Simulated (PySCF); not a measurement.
# [La(CN)2]+ at several levels of theory

Computed with PySCF 2.14.0 (density fitting, no spin-orbit coupling) at the geometry relaxed with PBE0:

```xyz
5
[La(CN)2]+ (singlet)
La    0.0000    0.0000   -0.6222
C     1.9770    0.0000    0.6990
N     2.9871    0.0000    1.2865
C    -1.9770    0.0000    0.6990
N    -2.9871    0.0000    1.2865
```

```csv
level,basis,state,HOMO (eV),gap (eV),charge on La1 (e),population of f-type functions on La1 (polarisation alone where 4f lies in the core),dipole about the centre of mass (D),largest force component (eV/Å)
PBE0,"La lcecp-1-SVP with ECP46, C def2-SVP, N def2-SVP",singlet,-13.84,5.56,1.67,0.04,8.56,0.01
PBE0,"La lcecp-1-TZVP with ECP46, C def2-TZVP, N def2-TZVP",singlet,-13.83,5.58,1.92,0.05,8.70,0.77
```

In the lcecp rows the 4f levels are missing from HOMO and gap, and the state counts the valence alone.

Charges are Mulliken's, which hang on the basis. The relaxation used the grid (50, 194), these runs (75, 302) or, all-electron (x2c bases, spin-free X2C Hamiltonian), (99, 590).

Task: A further run in the first row's basis gives HOMO (eV) -16.63, gap (eV) 10.90, charge on La1 (e) 2.00, population of f-type functions on La1 (polarisation alone where 4f lies in the core) 0.04, dipole about the centre of mass (D) 9.91, largest force component (eV/Å) 3.55. Which level was it?
A. HF
B. BLYP

Result: A. The others give HOMO -12.06 eV (BLYP).

In the first row's basis the gap widens with exact exchange: 3.2 eV for BLYP (none); 5.6 eV for PBE0 (a fixed share); 10.9 eV for Hartree–Fock (rising or full at long range).

Time and hardware: 4 timed runs behind this (inputs of 5 atoms) took 1.9 to 11 s of wall time each, on 2 threads of Arm Neoverse V1. The hosts were shared, so the times are rough.
